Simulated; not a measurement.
All-electron atom: Cn85+ in [Ar] 3d9 (not the ground configuration). Method: scalar-relativistic Kohn-Sham, r2SCAN, spin-polarised, spherical densities, finite nucleus; open shells are filled with parallel spins first (spin-orbit coupling, left out, can overturn this in heavy ions); meta-GGA in the generalised Kohn-Sham scheme; Fermi nuclear charge, rms radius 6.07 fm (estimated from 0.836 A^(1/3) + 0.57 fm); computed with a radial shooting solver on a logarithmic mesh with Libxc functionals.

Radial electron density D(r) = 4 pi r^2 rho(r):

r (bohr),D(r) (e/bohr),spin D(r)
0.0004478,29.11,-0.000191
0.0005009,33.00,-0.000216
0.0005648,37.64,-0.000245
0.0006317,42.44,-0.000275
0.0007122,48.13,-0.000310
0.0007966,53.98,-0.000346
0.0008982,60.83,-0.000387
0.001005,67.80,-0.000428
0.001133,75.85,-0.000474
0.001267,83.91,-0.000519
0.001417,92.45,-0.000566
0.001598,102.1,-0.000617
0.001787,111.3,-0.000663
0.002015,121.5,-0.000712
0.002254,130.9,-0.000754
0.002541,140.9,-0.000794
0.002842,149.6,-0.000825
0.003205,158.1,-0.000846
0.003585,165.0,-0.000851
0.004009,170.4,-0.000836
0.004521,174.4,-0.000785
0.005056,176.0,-0.000683
0.005701,175.5,-0.000472
0.006377,172.9,-0.000107
0.00719,168.1,0.000611
0.008042,162.3,0.00183
0.009067,155.5,0.00421
0.01014,149.6,0.00818
0.01134,145.3,0.0150
0.01279,144.0,0.0279
0.01431,146.7,0.0484
0.01613,154.6,0.0854
0.01804,166.4,0.142
0.02034,182.4,0.241
0.02275,198.4,0.386
0.02565,213.5,0.624
0.02869,222.4,0.954
0.03209,224.0,1.42
0.03618,216.5,2.12
0.04047,202.3,2.98
0.04563,183.3,4.15
0.05104,167.1,5.44
0.05755,157.1,6.94
0.06437,157.1,8.33
0.07258,166.1,9.57
0.08118,177.4,10.3
0.0908,184.3,10.4
0.1024,179.5,9.68
0.1145,160.8,8.37
0.1291,128.1,6.50
0.1444,92.53,4.64
0.1628,57.03,2.86
0.1821,31.60,1.60
0.2053,14.24,0.740
0.2297,5.718,0.307
0.2569,1.917,0.107
0.2896,0.4757,0.0277
0.324,0.1029,0.00629
0.3653,0.01514,0.000977
0.4086,0.001900,0.000129
0.4606,0.0001458,0.0000105

D(r) has 3 maxima, at r = 0.00522, 0.0311, 0.0930 bohr, and minima at 0.0126, 0.0609 bohr, inside which lie 1.81, 10.83 electrons.

Time and hardware: the run behind this needed 0.13 s (wall time) on one thread (processor not recorded).
